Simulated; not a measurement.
The gradient vanishes at this geometry of HfH2Cl2.

```xyz
5

Hf    -0.0104    -0.0104     0.5274
H      1.7281     0.1964    -0.0190
H      0.1964     1.7281    -0.0190
Cl    -2.2316     0.3173    -0.2447
Cl     0.3173    -2.2316    -0.2447
```
Charge 0, spin multiplicity 1.

### Question
Is this stationary point a minimum or a saddle point for B3LYP (VWN5)/def2-TZVP with def2 ECPs, restricted? Give the evidence from the Hessian.

### Answer
First-order saddle, 535i cm⁻¹. Modes (cm⁻¹): 535i, 102, 349, 353, 399, 512, 901, 1676, 1740. The lowest imaginary mode moves mainly H2, H3. Stepping along it and relaxing lowers the energy by 47.4 kcal/mol: the bonds are kept, in a shape that is tetrahedral (that point against this one: sorted bond angles differing by up to 35°), and the point group is then C2v (minimum). Spin–orbit coupling is left out, which matters for heavy atoms.
